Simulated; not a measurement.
The astatine ion At36+, configuration [Kr] 4d10 4f3 (the NIST ground configuration). All-electron calculation, scalar-relativistic Kohn-Sham, r2SCAN, spin-polarised, spherical densities, finite nucleus; open shells are filled with parallel spins first (spin-orbit coupling, left out, can overturn this in heavy ions); meta-GGA in the generalised Kohn-Sham scheme; Fermi nuclear charge, rms radius 5.5391 fm. Program: a radial shooting solver on a logarithmic mesh with Libxc functionals.

Radial electron density D(r) = 4 pi r^2 rho(r):

```
   r/bohr * D(r) (the largest magnitude, 163, reaches the edge; | marks zero)
0.0005925 | *
0.0007532 |  *
0.0009576 |    *
 0.001217 |      *
  0.00156 |        *
 0.001983 |           *
 0.002521 |               *
 0.003205 |                    *
 0.004074 |                          *
 0.005179 |                               *
 0.006637 |                                    *
 0.008437 |                                       *
  0.01073 |                                       *
  0.01363 |                                      *
  0.01733 |                                   *
  0.02204 |                                   *
  0.02824 |                                        *
   0.0359 |                                                 *
  0.04563 |                                                      *
  0.05801 |                                                   *
  0.07375 |                                            *
  0.09375 |                                            *
   0.1192 |                                                 *
   0.1527 |                                              *
   0.1942 |                              *
   0.2468 |                       *
   0.3138 |                          *
   0.3989 |                      *
   0.5071 |         *
   0.6498 | *
    0.826 *
     1.05 *
```

D(r) has 4 maxima, at r = 0.00998, 0.0475, 0.128, 0.329 bohr, and minima at 0.0195, 0.0838, 0.245 bohr, inside which lie 1.87, 10.97, 29.51 electrons.

Timing: the run behind this took 0.16 s of wall time on one thread (processor not recorded).
